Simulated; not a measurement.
Reactions of C2H10BNSi (`CNB[SiH2]C`).

Program: an electronic-structure code. Geometries: PBE0-D4/def2-TZVP. ΔE: electronic, gas phase. CBS: MP2 limit from def2 TZ/QZ plus the TZ coupled-cluster correction, frozen cores. This one scheme is used for every species. DFT in def2-TZVPP. For Br, Se outer-core shells are correlated without core-valence functions, which leaves a few kJ/mol of doubt a bond. Scalar relativity is left out up to krypton. Each species was taken in one conformer, which may not be the lowest.

```
                                                      reaction  CCSD(T)/CBS(def2) (kJ/mol)
                      `CNB[SiH2]C` + HCl → `CNBCl` + `C[SiH3]`                        -106
                      `CNB[SiH2]C` + HBr → `CNBBr` + `C[SiH3]`                        -102
               `CNB[SiH2]C` + `C#CS` → `C#CSB[SiH2]C` + CH₃NH₂                          83
         `CNB[SiH2]C` + `[SiH3]OP` → `C[SiH2]OP` + `C[SiH2]BN`                         -78
                   `CNB[SiH2]C` + `OCF` → `C[SiH2]OCF` + `BNC`                        -109
    `CNB[SiH2]C` + `[SiH3][SeH]` → `C[SiH2][Se][SiH3]` + `BNC`                         -92
                 `CNB[SiH2]C` + `NC=O` → `C[SiH2]C=O` + `CNBN`                           ?
     `CNB[SiH2]C` + `C=C(CC)CC` → `CNB[SiH3]` + `C=C(CC)C(C)C`                           ?
      `CNB[SiH2]C` + `F[SiH2]Cl` → `C[SiH2][SiH](F)Cl` + `BNC`                           ?
`CNB[SiH2]C` + `[OH][AlH][Cl]` → `C[O][AlH][Cl]` + `C[SiH2]BN`                          33
```

**Question.** Fill in the missing values. (An estimate is asked.)

**Answer.** The program gave: `CNB[SiH2]C` + `NC=O` → `C[SiH2]C=O` + `CNBN`: -46.5 kJ/mol; `CNB[SiH2]C` + `C=C(CC)CC` → `CNB[SiH3]` + `C=C(CC)C(C)C`: +34.0 kJ/mol; `CNB[SiH2]C` + `F[SiH2]Cl` → `C[SiH2][SiH](F)Cl` + `BNC`: -13.7 kJ/mol.

Largest T1 diagnostic: 0.016, for `NC=O`.

Wall times of runs on species here (2 to 21 atoms): PBE0-D4/def2-TZVPP single point (27 runs), 0.2 to 6 s each on 2 to 4 threads, plus one NVIDIA H100 GPU for 2 of the runs; PBE0-D4/def2-TZVP vibrational analysis (23 runs), 1.5 s to 4.9 min each on 2 to 4 threads. They ran on various AMD EPYC, Arm Neoverse and Intel Xeon processors (where recorded). Some hosts and some GPUs were shared, so the times are rough. The program was a development build.
